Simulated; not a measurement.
Q: Charge is removed step by step from the 4f (averaged over the sub-levels emptied) level of Re3+, starting from [Xe] 4f14 5d4. Code: a radial shooting solver on a logarithmic mesh with Libxc functionals. Model: Dirac Kohn-Sham, BLYP, spin-unpolarised, spherical densities, finite nucleus; open shells are shared between the two j in proportion to 2j + 1; Fermi nuclear charge, rms radius 5.3698 fm. At the starting occupation the eigenvalue is -71.932 eV. Estimate the energy to remove one whole electron from this level, the eigenvalue at the end, and how far E(n) bends from a straight line.

A: Delta-SCF 84.349 eV; final eigenvalue -97.148 eV; the deviation from the straight line is -3.153 eV at 0.5 electron removed, the largest on the grid computed. Slater's transition state (half an electron removed) gives 84.254 eV. Integrating minus the eigenvalue over the occupation (Janak's theorem) gives 84.349 eV. The mean slope of the eigenvalue, de/dn, is 25.2 eV per electron.

Time and hardware: 5 timed runs behind this needed 0.18 s of wall time each, on one thread (processor not recorded).
